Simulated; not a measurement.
All-electron atom: the plutonium ion Pu70+ in [Ar] 3d6.

All-electron calculation, non-relativistic Kohn-Sham, LDA (Slater exchange, Perdew-Wang correlation), spin-unpolarised, spherical densities, point nucleus; relativity is left out, which matters for an element this heavy. Program: a radial shooting solver on a logarithmic mesh with Libxc functionals.

Energy parts (eV):
| part | energy |
|---|---|
| total | -597052.43 |
| kinetic | 596982.11 |
| electron-nucleus | -1261253.45 |
| Hartree | 73858.10 |
| exchange-correlation | -6639.19 |

Orbitals (lengths in bohr, moments of r in powers of bohr; r(max) is where P^2 peaks; r(90%) holds 90 % of the orbital's charge):
| orbital | occ. | eigenvalue (eV) | r(max) | <r^4> | r(90%) |
|---|---|---|---|---|---|
| 1s | 2 | -110098.0 | 0.01069 | 3.007e-07 | 0.0286 |
| 2s | 2 | -23259.79 | 0.05763 | 0.00004561 | 0.102 |
| 2p | 6 | -22721.97 | 0.04456 | 0.00002813 | 0.0908 |
| 3s | 2 | -9118.635 | 0.1520 | 0.001232 | 0.232 |
| 3p | 6 | -8881.175 | 0.1419 | 0.001042 | 0.223 |
| 3d | 6 | -8468.686 | 0.1096 | 0.0006262 | 0.198 |
| 4s | 0 | -4824.889 | 0.3011 | 0.01364 | 0.419 |
| 4p | 0 | -4718.200 | 0.2938 | 0.01280 | 0.413 |

The highest occupied level is 3d at -8468.7 eV. The electron density at the nucleus is 5.966e+05 e/bohr^3. Virial ratio -V/T = 2.00012. For comparison, the ionisation energy in NIST's Atomic Spectra Database is 8540 eV (theoretical). In exact Kohn-Sham theory the highest level is minus the ionisation energy; the functional's error, spin-orbit coupling or QED terms that a run lacks, the filling of open shells and the uncertainty of a tabulated value can all part the two.

Beside tabulated values, note that spin-unpolarised runs miss the spin-polarisation part of the exchange energy of open shells.

Timing: the calculation behind this took 0.06 s of wall time on one thread (processor not recorded).
